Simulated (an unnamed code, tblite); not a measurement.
Cost and result up the ladder for Cu(SMe2)(N(SiH3)2) (C₂H₁₂CuNSSi₂) (19 atoms). Charge 0, multiplicity 1. Geometry: r2SCAN-D4/def2-SVP.

Cartesian coordinates in Å:
```
Cu -0.346 -0.473 -0.074
S 0.057 -0.536 -2.188
C 1.876 -0.522 -2.290
C -0.305 1.153 -2.767
H 2.292 0.291 -1.679
H 2.183 -0.417 -3.341
H 2.224 -1.488 -1.901
H 0.206 1.896 -2.139
H 0.002 1.253 -3.819
H -1.392 1.290 -2.688
N -0.627 -0.366 1.732
Si 0.303 0.853 2.513
Si -1.797 -1.417 2.433
H -0.513 1.973 3.099
H 1.237 1.493 1.520
H 1.162 0.336 3.633
H -1.251 -2.245 3.564
H -2.315 -2.375 1.400
H -2.998 -0.701 2.992
```

The unnamed code on 4 threads of Arm Neoverse V1 on a shared host. Times are rough, summed over both states, and most runs start from the orbitals of an earlier one. PBE0-D4/def2-TZVP serves as the yardstick here, not as an exact answer. Differences are given only for rows in sets of like size (and for xTB, whose basis is part of the method), since another set adds its own error. The other state is a triplet at its own geometry.

The 6-31G sets use Cartesian d functions. The xTB rows come from tblite. LC-ωPBE has ω = 0.4 bohr⁻¹. B3LYP takes the VWN-RPA correlation. Correlated methods freeze 27 core orbitals. At PBE0-D4/def2-TZVP a singlet of charge 0 lies 2.80 eV below the triplet, each at its own geometry.

Second-order perturbation terms are unreliable where d shells bring near-degenerate states, and here MP2/def2-TZVP lies more than 0.4 eV from the median of the functionals without such a term.

Correlated methods converge slowly with the basis.

xTB has no spin-polarisation term.

```tsv
level	functions	wall time	triplet − singlet (eV)	difference from PBE0-D4/def2-TZVP (eV)
GFN2-xTB	60	–	4.48	1.68
GFN1-xTB	72	–	3.62	0.82
HF/6-31G	119	6.2 s	-0.31	–
B3LYP-D4/6-31G	119	15 s	1.85	–
revPBE-D4/def2-TZVP	321	20 s	2.62	-0.18
PBE-D4/def2-TZVP	321	22 s	2.73	-0.07
r2SCAN-D4/def2-TZVP (with forces)	321	47 s	2.66	-0.14
MP2/def2-TZVP	321	48 s	4.37	1.57
PBE0-D4/def2-TZVP	321	52 s	2.80	0.00
LC-ωPBE/def2-TZVP	321	56 s	3.28	0.48
```
